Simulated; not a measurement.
Mean bond length (Å) of eight silicon and germanium compounds: PBE-D3(BJ) beside PBE0-D3(BJ), computed with an electronic-structure code for isolated molecules in the bases named; differences from unrounded values. The eight are the first of their class met in an unordered collection, after screening for sound electronic states; none was chosen by its value. Each level has its own optimised geometry.

```
molecule                                                                                               basis  PBE0-D3(BJ)  PBE-D3(BJ)  difference
--------------------------------------------------------------------------------------------------  --------  -----------  ----------  ----------
C₃H₁₂Si₃, SMILES [C@@H]1(C[SiH3])[SiH2][SiH2]C1                                                     def2-SVP        1.508           ?           ?
CH8FNSi2, SMILES N[SiH2][SiH2]CF                                                                    def2-SVP        1.469       1.481       0.012
C3H6FNSi, SMILES F[SiH2]N1C=CC1                                                                     def2-SVP        1.371       1.381       0.011
CH3FO3Si, SMILES O=CO[Si@@H](O)F                                                                    def2-SVP        1.378       1.393       0.015
ClGeH5OSi, SMILES Cl[SiH2][O][GeH3]                                                                 def2-SVP        1.636       1.651       0.015
GeBr2, SMILES [Br][Ge][Br] (connectivity only; charge and spin as stated), neutral, multiplicity 1  def2-SVP        2.345           ?           ?
Si(F)(OH)(SH)2 (FH₃OS₂Si), SMILES O[Si](F)(S)S                                                      def2-SVP        1.595       1.610       0.015
ethenoxy(silyl)silane (C₂H₈OSi₂), SMILES [SiH3][SiH2]OC=C                                           def2-SVP        1.456           ?           ?
```

Q: Complete the blanks. (The exact figures need the calculation; the answer reports its results.)

A: 
- ethenoxy(silyl)silane (C₂H₈OSi₂), SMILES [SiH3][SiH2]OC=C, PBE-D3(BJ): 1.467
- ethenoxy(silyl)silane (C₂H₈OSi₂), SMILES [SiH3][SiH2]OC=C, difference: 0.011
- GeBr2, SMILES [Br][Ge][Br] (connectivity only; charge and spin as stated), neutral, multiplicity 1, PBE-D3(BJ): 2.369
- GeBr2, SMILES [Br][Ge][Br] (connectivity only; charge and spin as stated), neutral, multiplicity 1, difference: 0.024
- C₃H₁₂Si₃, SMILES [C@@H]1(C[SiH3])[SiH2][SiH2]C1, PBE-D3(BJ): 1.518
- C₃H₁₂Si₃, SMILES [C@@H]1(C[SiH3])[SiH2][SiH2]C1, difference: 0.010

PBE-D3(BJ) lies below PBE0-D3(BJ) in 0 and above it in 8 of the eight; the mean signed difference is 0.014 and the largest 0.024 Å.
